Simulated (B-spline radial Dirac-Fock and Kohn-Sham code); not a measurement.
Atomic SCF run for Fr

ΔSCF core binding energies without Breit or QED terms, calculated with a radial atomic solver. Keys: rel is the Hamiltonian (dirac, or spin-free x2c and nr, where L3 and M5 stand for the whole 2p and 3d shells), method is hf or an exchange,correlation pair (spin-unpolarised, also for the hole states), nuc the nuclear model, radius_factor scales its radius, rmax is the box in bohr, h the logarithmic mesh step, order the B-spline order, points the quadrature points per cell, c_factor scales the speed of light, and damp, ndamp, maxit and tol steer the iteration. The run stops when the commutator error falls below 10·tol·max(1, Z/10), or the numerical noise floor, and the energy has settled to about 1e-8 Ha; the virial ratio is −V/T.

Input (task.json):

```json
{"items": [{"Z": 87, "q": 0, "cfg": [[1, 0, 2], [2, 0, 2], [2, 1, 6], [3, 0, 2], [3, 1, 6], [3, 2, 10], [4, 0, 2], [4, 1, 6], [4, 2, 10], [4, 3, 14], [5, 0, 2], [5, 1, 6], [5, 2, 10], [6, 0, 2], [6, 1, 6], [7, 0, 1]], "A": 223, "rrms": 5.6951, "do": "settings", "holes": ["K", "L3", "M5"],
  "settings": [{"rel": "dirac", "method": "hf", "nuc": "fermi", "radius_factor": 0.8, "rmax": 45.0, "h": 0.3, "order": 9, "points": 10, "c_factor": 1.0, "maxit": 60, "damp": 0.8, "ndamp": 3, "tol": 1e-08}]}]}
```

Command: `python xray2_run.py task.json out`

Ground-state iterations:

```
iter   energy (Ha)        error
   1   -24309.74749683  2.78e+00
   2   -24310.74703703  1.65e-01
   3   -24310.85127709  1.09e-01
   4   -24310.89703145  7.34e-02
   5   -24310.91978699  5.05e-02
   6   -24310.93550948  6.60e-03
   7   -24310.93599316  8.04e-04
   8   -24310.93600940  1.71e-04
   9   -24310.93601104  2.04e-05
  10   -24310.93601105  2.67e-06
  11   -24310.93601105  1.95e-07
```

The ground state converged in 11 iterations, with total energy -24310.93601 Ha, virial ratio 1.83987 and highest orbital energy -3.61 eV. ΔSCF binding energies: K (1s) 101768.3 eV, L3 (2p3/2) 15079.4 eV, M5 (3d5/2) 3007.3 eV.
